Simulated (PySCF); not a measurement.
**How the method moves the HOMO and LUMO of `BBC1C=C1`**

C₃H₆B₂.
Z-matrix (Å and degrees, PBE0-D3(BJ)/def2-SVP geometry), rows numbered from 1:
```
B 
B   1  1.6558
C   2  1.5487  1  128.68
C   3  1.5367  2  120.14  1   150.49
C   4  1.2829  3   65.34  2   105.69
H   1  1.2140  2  122.26  3   -91.47
H   1  1.2143  2  122.18  3    91.88
H   2  1.2221  1  115.38  3   179.90
H   3  1.1023  2  118.40  1    -0.39
H   4  1.0855  3  142.02  5   179.01
H   5  1.0855  3  141.92  4  -178.54
```

Basis pcSseg-2 throughout (PySCF), one geometry. The structure is a single PBE0-D3(BJ)/def2-SVP conformer in the gas phase; no vibrational or solvent corrections.

**Question.** How do the orbital energies, the gap and the dipole change with the method?

**Answer.** 
```
   method                    kind  HOMO (eV)  LUMO (eV)  gap (eV)  μ (D)  SCF cycles
     BLYP                     GGA      -5.91      -2.30      3.60   1.69          14
    B97-D                     GGA      -5.99      -2.24      3.75   1.68          14
     OPBE                     GGA      -6.00      -2.27      3.73   1.73          14
      KT2                     GGA      -6.03      -2.46      3.57   1.70          13
      PBE                     GGA      -6.04      -2.46      3.58   1.73          14
      KT3                     GGA      -6.05      -2.37      3.68   1.68          14
     BP86                     GGA      -6.13      -2.49      3.64   1.72          14
      LDA                     LDA      -6.19      -2.74      3.45   1.74          14
    B97-2           global hybrid      -6.93      -1.44      5.49   1.59          13
    B3LYP           global hybrid      -6.98      -1.69      5.29   1.59          13
     PBE0           global hybrid      -7.18      -1.47      5.72   1.60          13
 mPW1PW91           global hybrid      -7.21      -1.46      5.75   1.59          13
BHandHLYP           global hybrid      -8.20      -0.46      7.74   1.47          12
CAM-B3LYP  range-separated hybrid      -8.54      -0.40      8.14   1.52          12
  wB97X-D  range-separated hybrid      -9.03       0.43      9.46   1.53          13
       HF            Hartree–Fock      -9.69       1.81     11.50   1.37          10
  LC-wPBE  range-separated hybrid      -9.92       0.81     10.72   1.49          13
```

The HOMO spans 4.01 eV, from BLYP down to LC-wPBE, and the gap runs from 3.45 eV (LDA) to 11.50 eV (HF). Over the methods BLYP (0 %), B97-D (0 %), OPBE (0 %), KT2 (0 %), PBE (0 %), KT3 (0 %), BP86 (0 %), LDA (0 %), B97-2 (21 %), B3LYP (20 %), PBE0 (25 %), mPW1PW91 (25 %), BHandHLYP (50 %), HF (100 %), a straight line through the gap against the share of exact exchange rises by 0.80 eV for each 10 % (correlation coefficient 0.999). The dipole ranges from 1.37 D (HF) to 1.74 D (LDA). This basis has no diffuse functions.

Time and hardware: 17 timed runs behind this (inputs of 11 atoms) took 22 to 40 s of wall time each (median 34 s), on one thread of Arm Neoverse V1 or Arm Neoverse V2. For example: BHandHLYP/pcSseg-2 NMR shielding, 22 s; B97-2/pcSseg-2 NMR shielding, 23 s; B3LYP/pcSseg-2 NMR shielding, 30 s; BP86/pcSseg-2 NMR shielding, 36 s; PBE/pcSseg-2 NMR shielding, 38 s; KT2/pcSseg-2 NMR shielding, 40 s. Each time covers all that its run computed. The hosts were shared with other jobs, which can slow a run.
